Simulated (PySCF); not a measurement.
# Shieldings and the share of exact exchange

Molecule: `N#[C][GeH2][SiH3]`, CH$_{5}$GeNSi.

Geometry:
```json
{"atom": "N1", "x (Å)": "2.825", "y (Å)": "-1.312", "z (Å)": "-0.389"}
{"atom": "C2", "x (Å)": "2.013", "y (Å)": "-0.498", "z (Å)": "-0.235"}
{"atom": "Ge3", "x (Å)": "0.611", "y (Å)": "0.803", "z (Å)": "0.023"}
{"atom": "Si4", "x (Å)": "-1.448", "y (Å)": "-0.397", "z (Å)": "0.086"}
{"atom": "H5", "x (Å)": "0.940", "y (Å)": "1.520", "z (Å)": "1.339"}
{"atom": "H6", "x (Å)": "0.716", "y (Å)": "1.779", "z (Å)": "-1.157"}
{"atom": "H7", "x (Å)": "-1.628", "y (Å)": "-1.118", "z (Å)": "-1.207"}
{"atom": "H8", "x (Å)": "-2.563", "y (Å)": "0.575", "z (Å)": "0.287"}
{"atom": "H9", "x (Å)": "-1.408", "y (Å)": "-1.368", "z (Å)": "1.218"}
```

GIAO shieldings (ppm, equivalent atoms averaged) in PySCF 2.14 on the PBE0-D3(BJ)/def2-SVP geometry, basis pcSseg-2, gas phase, non-relativistic:

```tsv
functional	exact exchange (%)	σ(N1)	σ(Ge3)	σ(Si4)
BLYP	0	-105.0	1549.4	410.6
BP86	0	-102.7	1568.9	423.2
PBE	0	-103.9	1581.2	426.8
B3LYP	20	-109.0	1588.1	423.2
PBE0	25	-108.4	1627.1	441.3
BHandHLYP	50	-113.6	1645.4	440.9
HF	100	-118.4	1738.9	472.5
```

Task: Fit each shielding as a line in the percentage of exact exchange.

Result: σ(N1) = -104.5 − 0.15 x (rms 1.2 ppm); σ(Ge3) = 1566.5 + 1.71 x (rms 12.2 ppm); σ(Si4) = 419.8 + 0.51 x (rms 6.4 ppm). The functionals also differ in their semilocal parts, which the line can't hold; Hartree–Fock has no correlation at all.

Task: What does the line predict for mPW1PW91 (25 %), and what does the run give?

Result: σ(N1): -108.2 predicted, -109.3 computed; σ(Ge3): 1609.2 predicted, 1618.5 computed; σ(Si4): 432.6 predicted, 438.4 computed ppm.

Time and hardware: 8 timed runs behind this (inputs of 9 atoms) took 13 to 31 s of wall time each (median 24 s), on one thread of Arm Neoverse V2. Of these: HF/pcSseg-2 NMR shielding, 13 s; B3LYP/pcSseg-2 NMR shielding, 23 s; PBE0/pcSseg-2 NMR shielding, 23 s; BHandHLYP/pcSseg-2 NMR shielding, 26 s; BP86/pcSseg-2 NMR shielding, 29 s; BLYP/pcSseg-2 NMR shielding, 31 s. Each time covers all that its run computed. The hosts were shared with other jobs, which can slow a run.
